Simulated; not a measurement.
Reactions of `C[CH2][Al]([F])[F]`.

Computed with an electronic-structure code on PBE0-D4/def2-TZVP structures; ΔE is electronic, products minus reactants. CCSD(T)/CBS is the MP2 limit (def2-TZVPP, def2-QZVPP) plus CCSD(T) − MP2 in def2-TZVPP, frozen cores. This one scheme is used for every species, atoms too. DFT in def2-TZVPP. No spin–orbit coupling; open shells (•) take unrestricted orbitals. Spin–orbit coupling would lower the free atoms: a little for Al, C, F. def2 core potentials past Kr. Bonds to Ge, Nb, Se are less sure, by a few kJ/mol each and by 10 to 20 or more in all where they break to atoms, as the def2 sets lack core-valence functions. Scalar relativity is left out up to krypton. One conformer a species, not always the lowest. Close contacts that the SMILES don't draw, and that count in the energies: Al···F 1.99 Å in `[F][Al]([F])[S][AlH2]`; F···Al 2.03 Å in `[F][Al]([F])[O]CC(F)(F)F`.

```tsv
reaction	ωB97M-V (kJ/mol)	B2PLYP (kJ/mol)	r2SCAN-D4 (kJ/mol)
`C[CH2][Al]([F])[F]` → Al• + 2 C• + 2 F• + 5 H•	3994	3957	4001
`C[CH2][Al]([F])[F]` + `[NH2][GeH3]` → `CC[NH][GeH3]` + `[F][AlH][F]`	65	64	67
`C[CH2][Al]([F])[F]` + H₂Se → `[F][Al]([F])[SeH]` + `CC`	-117	-122	-124
`C[CH2][Al]([F])[F]` + `[AlH2][SH]` → `[F][Al]([F])[S][AlH2]` + `CC`	-142	-137	-148
`C[CH2][Al]([F])[F]` + `[NH]=[Nb]([F])([F])[F]` → `C[N]=[Nb]([F])([F])[F]` + `[CH3][Al]([F])[F]`	-8	-18	-15
`C[CH2][Al]([F])[F]` + SiH₄ → `C[CH2][Al]([F])[SiH3]` + H–F	191	196	186
`C[CH2][Al]([F])[F]` + CH₄ → `C[CH2][Al]([CH3])[F]` + H–F	192	201	197
`C[CH2][Al]([F])[F]` + `SS` → `CCSS` + `[F][AlH][F]`	24	24	23
`C[CH2][Al]([F])[F]` + `OCC(F)(F)F` → `[F][Al]([F])[O]CC(F)(F)F` + `CC`	-146	-147	-153
`C[CH2][Al]([F])[F]` + H₂ → `[CH3][Al]([F])[F]` + CH₄	-88	-92	-89
```

(1) Give the CCSD(T)/CBS values in the same order. (Best estimate.)

Largest T1 diagnostic: 0.021, for `[NH]=[Nb]([F])([F])[F]`.

Results:

(1) Computed: 4005, 62, -124, -143, -13, 184, 192, 21, -149, -86 kJ/mol.

Wall-clock times of runs on species here (2 to 13 atoms): PBE0-D4/def2-TZVPP single point (22 runs), 0.05 to 13 s each on 2 to 4 threads, plus one NVIDIA H100 GPU for one of the runs; PBE0-D4/def2-TZVP vibrational analysis (19 runs), 0.15 s to 5.6 min each on 2 to 4 threads, plus one NVIDIA H100 GPU for one of the runs. They ran on various AMD EPYC, Arm Neoverse and Intel Xeon processors (where recorded). Some hosts and some GPUs were shared with other jobs. The program was a development build.
